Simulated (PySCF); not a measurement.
# Ce(HCS2)3 at several levels of theory

Computed with PySCF 2.14.0 (density fitting, no spin-orbit coupling) at the geometry relaxed with r2SCAN:

```xyz
13
Ce(HCS2)3 (singlet in the valence; each metal's 4f electrons, 1 of them, lie in its core potential, out of spins and levels)
Ce    0.0000    0.0000    0.0000
S     2.4900   -0.0039    1.5354
S     2.4900    0.0039   -1.5354
C     3.2108    0.0000    0.0000
H     4.3145    0.0000    0.0000
S    -1.2416    2.1584    1.5354
S    -1.2484    2.1545   -1.5354
C    -1.6054    2.7806    0.0000
H    -2.1573    3.7365    0.0000
S    -1.2484   -2.1545    1.5354
S    -1.2416   -2.1584   -1.5354
C    -1.6054   -2.7806    0.0000
H    -2.1573   -3.7365    0.0000
```

```tsv
level	basis	state	HOMO (eV)	gap (eV)	charge on Ce1 (e)	population of f-type functions on Ce1 (polarisation alone where 4f lies in the core)	dipole about the centre of mass (D)	largest force component (eV/Å)
r2SCAN	Ce lcecp-1-SVP with ECP47, S def2-SVP, C def2-SVP, H def2-SVP	singlet	-6.66	2.95	1.19	0.04	0.00	0.20
TPSS	the same	singlet	-6.45	2.80	1.14	0.04	0.00	0.28
```

In the lcecp rows the 4f levels are missing from HOMO and gap, and the state counts the valence alone.

Charges are Mulliken's, which hang on the basis. The relaxation used the grid (50, 194), these runs (75, 302) or, all-electron (x2c bases, spin-free X2C Hamiltonian), (99, 590).

A further run in the first row's basis gives HOMO (eV) -6.85, gap (eV) 3.48, charge on Ce1 (e) 1.20, population of f-type functions on Ce1 (polarisation alone where 4f lies in the core) 0.04, dipole about the centre of mass (D) 0.00, largest force component (eV/Å) 0.22. Which level was it?
A. TPSSh
B. CAM-B3LYP
C. B3LYP

A. The others give HOMO -8.36 eV (CAM-B3LYP); -7.03 eV (B3LYP).

In the first row's basis the gap widens with exact exchange: 2.8 to 3.0 eV for TPSS, r2SCAN (none); 3.5 to 4.0 eV for TPSSh, B3LYP (a fixed share); 6.5 eV for CAM-B3LYP (rising or full at long range).

No frequency check is given that shows the relaxed geometry to be a minimum. An lcecp potential fixes the number of 4f electrons, so in runs with it no electron can move into or out of that shell.

Time and hardware: 5 timed runs behind this (inputs of 13 atoms) took 20 s to 2 min of wall time each (median 27 s), on 4 threads of Arm Neoverse V2. The hosts were shared, so the times are rough.
